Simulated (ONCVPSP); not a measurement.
How hard is this Lr ONCV potential?

| Item | Value |
| --- | --- |
| Element | lawrencium (Lr) |
| Generator | ONCVPSP 4.0.1 |
| Type | optimised norm-conserving Vanderbilt (ONCV) |
| Functional | PBE |
| Relativity | non-relativistic |
| Frozen core | [Xe] 4f14 5d10 6s2 |
| Valence charge | 23 |
| Reference configuration | 5f14 6p6 6d0.5 7s1.5 7p1 |
| Partial waves | 7s: rc 3.10 bohr, ncon 4, nbas 8, qcut 1.6 1/bohr, 2 projectors, debl 0.4 Ha; 6p+7p: rc 2.50 bohr, ncon 4, nbas 8, qcut 5.3 1/bohr, 2 projectors; 6d: rc 3.20 bohr, ncon 4, nbas 8, qcut 4.4 1/bohr, 2 projectors, debl 4 Ha; 5f: rc 1.30 bohr, ncon 4, nbas 9, qcut 14.5 1/bohr, 1 projector |
| Local potential | polynomial inside 1.25 bohr (lpopt 1, dvloc0 4 Ha) |
| Core correction | Teter function, fcfact 3.25, rcfact 1.7 |

Q: For each optimised wave give the share of its norm inside rc, the residual kinetic energy above qcut (Ha) and the cutoffs (Ha) for errors of 10, 1, 0.1 and 0.01 mHa per electron.

A:

```tsv
wave	norm inside rc	residual KE	10 mHa	1 mHa	0.1 mHa	0.01 mHa
7s	0.237	3.2e-03	0.9	1.9	7.4	14.7
s projector 2	0.199	1.5e-02	1.6	10.5	23.0	27.2
6p	0.932	6.7e-07	4.8	6.2	7.5	11.2
7p	0.038	5.3e-07	3.3	4.8	6.7	11.1
6d	0.763	2.0e-06	5.1	6.7	8.0	9.1
d projector 2	0.181	6.1e-04	7.3	9.2	24.4	30.2
5f	0.852	1.8e-07	66.8	78.2	87.4	94.3
```

The occupied waves need 78 Ha and 87 Ha for 1 and 0.1 mHa. Note: ghosts flagged at negative energy: s at -98.3 eV; GHOST(+) flagged for s at 16.2 eV, d at 359.7 eV. A true bound ghost makes a file unfit for plane-wave use. Its largest configuration-test error is -318 meV.

Timing: the ONCVPSP run behind this needed 4.6 s of wall time on one thread (processor not recorded).
